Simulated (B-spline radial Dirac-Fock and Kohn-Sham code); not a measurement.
# X-ray form factors of berkelium in several charge states

Method: Dirac-Fock orbitals of the configuration average with a finite nucleus. Computed with a B-spline atomic structure program.

Configurations: Bk⁷⁹⁺ [Ne] 3s2 3p6; Bk⁸⁰⁺ [Ne] 3s2 3p5; Bk⁸¹⁺ [Ne] 3s2 3p4. The first column is f₀ of Bk⁷⁹⁺, the others are differences from it.

| s (Å⁻¹) | Bk⁷⁹⁺ | Δ Bk⁸⁰⁺ | Δ Bk⁸¹⁺ |
| --- | --- | --- | --- |
| 0 | 18.000 | -1.000 | -2.000 |
| 0.1 | 17.987 | -0.998 | -1.997 |
| 0.2 | 17.946 | -0.994 | -1.988 |
| 0.3 | 17.880 | -0.986 | -1.973 |
| 0.4 | 17.787 | -0.976 | -1.952 |
| 0.5 | 17.670 | -0.962 | -1.925 |
| 0.7 | 17.362 | -0.927 | -1.855 |
| 0.9 | 16.964 | -0.882 | -1.766 |
| 1.1 | 16.488 | -0.829 | -1.660 |
| 1.4 | 15.654 | -0.736 | -1.476 |
